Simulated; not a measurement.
Rh IV, configuration [Ar] 3d10 4s2 4p4 4d6 5s2 (not the ground configuration). All-electron calculation, scalar-relativistic Kohn-Sham, LDA (Slater exchange, Perdew-Wang correlation), spin-unpolarised, spherical densities, point nucleus. Program: a radial shooting solver on a logarithmic mesh with Libxc functionals.

Local quantities along the radius. ELF = 1/(1 + alpha^2) is the electron localisation function; alpha = (tau - tau_W)/tau_unif compares the Pauli kinetic energy density with that of the uniform gas. tau is taken from the large components.

```
   r/bohr * ELF (the largest magnitude, 0.999, reaches the edge; | marks zero)
 0.002967 |                                                      *
 0.003926 |                                                      *
 0.005195 |                                                      *
 0.006818 |                                                      *
 0.009021 |                                                      *
  0.01194 |                                                      *
  0.01579 |                                                     *
   0.0209 |                                                   *
  0.02743 |                                            *
  0.03629 |                           *
  0.04802 |                *
  0.06354 |                       *
  0.08407 |                                     *
   0.1112 |                                         *
    0.146 |                             *
   0.1932 |               *
   0.2556 |                            *
   0.3382 |                                         *
   0.4475 |                                    *
   0.5921 |           *
   0.7771 |                    *
    1.028 |                                   *
    1.361 |                         *
      1.8 |              *
    2.382 |                   *
    3.151 |                               *
    4.137 |                               *
    5.473 |              *
```

On this mesh the ELF has minima near r = 0.048, 0.19, 0.68, 1.8 bohr, which separate the shells, and maxima near 0.11 (0.76), 0.34 (0.76), 1.0 (0.66), 3.6 (0.62).

Time and hardware: the calculation behind this took 0.1 s of wall time on one thread of Arm Neoverse V2. The host was shared with other jobs.
